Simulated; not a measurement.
GeH$_{8}$Si$_{2}$ (`[SiH3][GeH2][SiH3]`). Total charge 0; spin multiplicity 1.

Cartesian coordinates in Å:
```
Si -1.530 -0.852 0.956
Ge -0.463 0.407 -0.757
Si 1.882 0.543 -0.381
H -1.283 -0.213 2.276
H -0.975 -2.231 0.984
H -2.997 -0.929 0.727
H -0.730 -0.252 -2.124
H -1.061 1.827 -0.803
H 2.550 1.326 -1.453
H 2.465 -0.825 -0.351
H 2.143 1.199 0.928
```

List the harmonic frequencies (cm⁻¹, unscaled) at PBE0-D4/def2-TZVP. (Best estimate.)

The calculation gave: 77, 81, 86, 295, 337, 369, 416, 438, 549, 562, 653, 683, 851, 862, 894, 937, 938, 941, 942, 2126, 2133, 2215, 2218, 2228, 2229, 2230, 2231.

Is this a minimum?

Yes, all 27 modes are real.

Give the ideal-gas thermochemistry at 298.15 K and 1 bar (rigid rotor, harmonic oscillator; point group C2v, symmetry number 2).

Zero-point energy 170.6 kJ/mol; H(298) − E = 193.7 kJ/mol; entropy 361.2 J/(mol·K), of which translation 170.2, rotation 108.2, vibration 82.8; G(298) − E = 86.0 kJ/mol. Modes under 100 cm⁻¹ are hindered rotations or soft bends, so the harmonic entropy is rough.

And at 400, 500, 600, 800 and 1000 K?


```json
{"T (K)": "400", "H − E (kJ/mol)": "207.2", "S (J/mol/K)": "400.1", "G − E (kJ/mol)": "47.2"}
{"T (K)": "500", "H − E (kJ/mol)": "222.5", "S (J/mol/K)": "434.0", "G − E (kJ/mol)": "5.4"}
{"T (K)": "600", "H − E (kJ/mol)": "239.2", "S (J/mol/K)": "464.5", "G − E (kJ/mol)": "-39.5"}
{"T (K)": "800", "H − E (kJ/mol)": "276.3", "S (J/mol/K)": "517.7", "G − E (kJ/mol)": "-137.9"}
{"T (K)": "1000", "H − E (kJ/mol)": "317.1", "S (J/mol/K)": "563.2", "G − E (kJ/mol)": "-246.1"}
```

Rotational constants (cm⁻¹)?

0.2065, 0.06459, 0.05193.

Wall-clock times of runs on this molecule (11 atoms): PBE0-D4/def2-TZVP relaxation, 19 s; PBE0-D4/def2-TZVP vibrational analysis, 2.2 min. They ran on 4 threads (processor not recorded). The program was a development build.
